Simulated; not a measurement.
Reactions of `C#C[SiH2][SiH2]C`.

Calculated with an electronic-structure code (gas phase, PBE0-D4/def2-TZVP geometries, no zero-point term in ΔE). CCSD(T)/CBS is the MP2 limit (def2-TZVPP, def2-QZVPP) plus CCSD(T) − MP2 in def2-TZVPP, frozen cores. This one scheme is used for every species, atoms too. DFT in def2-TZVPP. Open shells (•) are unrestricted, without spin–orbit coupling. Spin–orbit coupling would lower the free atoms: a little for C, Si. Bonds to Br are less sure, by a few kJ/mol each and by 10 to 20 or more in all where they break to atoms, as the def2 sets lack core-valence functions. Scalar relativity is left out up to krypton. Each species was taken in one conformer, which may not be the lowest.

| reaction | HF/CBS(def2) (eV) | r2SCAN-D4 (eV) | PBE-D4 (eV) | ωB97M-V (eV) | CCSD(T)/CBS(def2) (eV) |
| --- | --- | --- | --- | --- | --- |
| `C#C[SiH2][SiH2]C` → `C=C=C([SiH3])[SiH3]` | 0.20 | 0.16 | 0.17 | 0.20 | 0.33 |
| `C#C[SiH2][SiH2]C` + PH₃ → `C#C[SiH2]P` + `C[SiH3]` | -0.25 | -0.19 | -0.14 | -0.22 | -0.21 |
| `C#C[SiH2][SiH2]C` → `C=C1C[SiH]1[SiH3]` | 1.06 | 0.56 | 0.43 | 0.70 | 0.79 |
| `C#C[SiH2][SiH2]C` → `C#CC([SiH3])[SiH3]` | 0.54 | 0.62 | 0.63 | 0.52 | 0.58 |
| `C#C[SiH2][SiH2]C` + H₂O → `C[SiH2][SiH2]O` + acetylene | -0.55 | -0.38 | -0.31 | -0.42 | -0.37 |
| `C#C[SiH2][SiH2]C` → `C#C[SiH3]` + `C[SiH]` | 2.16 | 2.67 | 2.57 | 2.36 | 2.44 |
| `C#C[SiH2][SiH2]C` + HBr → `C[SiH2][SiH2]Br` + acetylene | -0.65 | -0.56 | -0.54 | -0.60 | -0.61 |
| `C#C[SiH2][SiH2]C` + NH₃ → `C[SiH2]N` + `C#C[SiH3]` | -0.70 | -0.40 | -0.25 | -0.51 | -0.45 |
| `C#C[SiH2][SiH2]C` → 3 C• + 8 H• + 2 Si• | 37.29 | 49.41 | 49.83 | 49.40 | 49.36 |
| `C#C[SiH2][SiH2]C` + `BC([SiH3])[SiH2]F` → `C[SiH2][SiH2][SiH2]F` + `BC([SiH3])C#C` | 0.88 | 0.77 | 0.62 | 0.87 | 0.86 |

Largest T1 diagnostic: 0.014, for `C#C[SiH2]P`.

Wall times of runs on species here (2 to 14 atoms): PBE-D4/def2-TZVPP single point (19 runs), 0.25 to 3.7 s each on 2 to 4 threads, plus one NVIDIA H100 GPU for one of the runs; CCSD(T)/def2-TZVPP single point (19 runs), 0.3 s to 4.4 min each on 2 to 4 threads, plus one NVIDIA H100 GPU for one of the runs. They ran on various AMD EPYC and Arm Neoverse processors (where recorded). Some hosts and some GPUs were shared, and the program was a development build.
